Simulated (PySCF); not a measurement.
Structure problem from calculated spectra and properties.

Formula: C2H9FO2Si2.

| Property | Result |
| --- | --- |
| Triplet | lowest triplet excitation (Tamm–Dancoff): 6.82 eV [TDA CAM-B3LYP/def2-SVPD] |
| NMR, other nuclei | isotropic shieldings of nuclei other than C and H, by class: 288 (1 O), 289 (1 O), 487 (1 F), 379 (1 Si), 397 (1 Si) ppm [GIAO PBE0/pcSseg-1] |
| UV, first state | lowest singlet excitation: 7.06 eV (176 nm, f = 0.010) [TDDFT CAM-B3LYP/def2-SVPD] |
| 13C NMR | chemical shifts (computed TMS as zero) by class: 89.2 (1 C), 76.6 (1 C) ppm [GIAO PBE0/pcSseg-1] |
| 1H NMR | chemical shifts (computed TMS as zero) by class: 5.44 (2 H), 5.18 (2 H), 5.05 (2 H), 4.73 (3 H) ppm [GIAO PBE0/pcSseg-1] |
| Rotational structure | rotational constants A, B, C: 3.678, 0.746, 0.639 GHz [GFN2-xTB] |
| Polarisability | 83.0 au [CAM-B3LYP/def2-SVPD] |
| Dipole | 0.86 D [CAM-B3LYP/def2-SVPD] |

Electronic properties: PySCF, gas phase, density fitting. Levels stand in brackets. Geometry: GFN2-xTB, one conformer, isolated molecule. GFN2-xTB frequencies show an imaginary mode (27i cm⁻¹), so this geometry is no minimum at that level. Each NMR value is the plain mean over a class of atoms that symmetry, rotation or inversion makes alike.

Q: Give a SMILES that accounts for the data.

A: Numbering: `[F:1][CH2:2][SiH2:3][O:4][CH2:5][O:6][SiH3:7]`. Its formula, C2H9FO2Si2, gives 0 degrees of unsaturation, so no ring and no π bond. 2 carbons fall into 2 classes; from least to most shielded: sp3 carbon bearing two oxygens [C5] (89.2 ppm), sp3 C–F carbon [C2] (76.6 ppm). Hydrogen classes from least to most shielded: 2 H on an sp3 carbon bearing two oxygens, C5 (5.44 ppm), 2 H on an sp3 C–F carbon, C2 (5.18 ppm), 2 H on an oxygen-bound silicon, Si3 (5.05 ppm), 3 H on an oxygen-bound silicon, Si7 (4.73 ppm). The other shieldings belong to: 288 ppm, silyl ether oxygen [O4]; 289 ppm, silyl ether oxygen [O6]; 487 ppm, alkyl fluorine [F1]; 379 ppm, oxygen-bound silicon [Si3]; 397 ppm, oxygen-bound silicon [Si7]. The optimised geometry has point group C1 and is an asymmetric top. Structure: `FC[SiH2]OCO[SiH3]`. Computed isomers that give other values at the same levels: `O[SiH](O)[C@H]([SiH3])CF` (13C chemical shifts (computed TMS as zero) by class: 87.2 (1 C), 17.2 (1 C) ppm); `CCO[SiH2]O[SiH2]F` (13C chemical shifts (computed TMS as zero) by class: 59.6 (1 C), 20.3 (1 C) ppm); `OCC[Si@H](F)O[SiH3]` (13C chemical shifts (computed TMS as zero) by class: 62.3 (1 C), 28.2 (1 C) ppm). The assignments are read from this structure; whether some other isomer fits the data as well wasn't checked.

Shape of the structure used: `[F:1][CH2:2][SiH2:3][O:4][CH2:5][O:6][SiH3:7]`: F1–C2–Si3–O4 -179°, C2–Si3–O4–C5 -176°, Si3–O4–C5–O6 151°, O4–C5–O6–Si7 1°.

Wall-clock times with 16 atoms in the input: PBE0/pcSseg-1 NMR shielding (4 runs), 46 to 59 s each; TDDFT CAM-B3LYP/def2-SVPD, 1.8 min. They ran on one thread of Arm Neoverse N1. This isn't a like-for-like benchmark. The hosts were shared, so the times are rough.
